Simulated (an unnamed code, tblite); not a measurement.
Removing and adding an electron: Cu(en)(CN)2 (C₄H₈CuN₄). The state is a doublet with charge 0. Geometry: PBE-D4/def2-SVP. The unnamed code, gas phase; energy differences of separate SCF runs; the oxidised species is a singlet (the triplet lies 1.36 eV higher at PBE0-D4/def2-TZVP); the reduced species is a singlet (the triplet lies 1.78 eV higher at PBE0-D4/def2-TZVP).

```xyz
17

Cu    0.958   -0.048    0.953
N    -1.080   -0.643    0.625
C    -1.648    0.016   -0.560
C    -0.568    0.095   -1.642
N     0.651    0.666   -1.051
H    -1.045   -1.668    0.535
H    -1.592   -0.453    1.496
H    -2.555   -0.491   -0.957
H    -1.956    1.041   -0.265
H    -0.325   -0.927   -2.002
H    -0.943    0.665   -2.520
H     0.612    1.691   -0.964
H     1.509    0.459   -1.579
C     2.737    0.714    0.872
N     3.785    1.211    0.655
C     0.848   -0.895    2.691
N     0.613   -1.433    3.714
```

The xTB rows come from tblite. No other spin state of charge 0 was run.

```
            level  −HOMO (eV)  vertical IE (eV)  −LUMO (eV)  vertical EA (eV)  HOMO–LUMO gap (eV)  IE − EA (eV)                       remarks
         GFN2-xTB           –             11.37           –              5.33                   –          6.04                             –
 PBE-D4/def2-TZVP        5.05              7.78        4.23              1.34                0.83          6.44  HOMO above zero (-1 singlet)
BLYP-D4/def2-TZVP        4.98              7.74        4.15              1.31                0.83          6.43  HOMO above zero (-1 singlet)
```

Estimate the rows for GFN1-xTB, PBE0-D4/def2-TZVP.


```tsv
level	−HOMO (eV)	vertical IE (eV)	−LUMO (eV)	vertical EA (eV)	HOMO–LUMO gap (eV)	IE − EA (eV)	remarks
GFN1-xTB	–	12.04	–	6.90	–	5.14	–
PBE0-D4/def2-TZVP	6.98	8.62	2.91	1.30	4.07	7.33	HOMO above zero (-1 singlet)
```

   A HOMO above zero means that the electron is unbound at that level or that self-interaction error raises the level; the energy of removing that electron tells which. HOMO and LUMO are the levels of the spin that leaves or enters (xTB has no such levels and no spin-polarisation term). Other spin states of the ions may lie lower, which would lower the ionisation energy or raise the affinity. Raw xTB energy differences between charge states are shifted by several eV; the methods need an empirical correction for them. Sets without diffuse functions give affinities that are too small.

Wall-clock times with 17 atoms in the input: PBE-D4/def2-TZVP single point in the unnamed code (3 runs), 6 to 11 s each on 4 threads; BLYP-D4/def2-TZVP single point in the unnamed code (3 runs), 6 to 13 s each on 4 threads; PBE0-D4/def2-TZVP single point in the unnamed code (3 runs), 11 to 36 s each on 4 threads. They ran on Arm Neoverse V2. The hosts were shared, and the unnamed code was a development build.
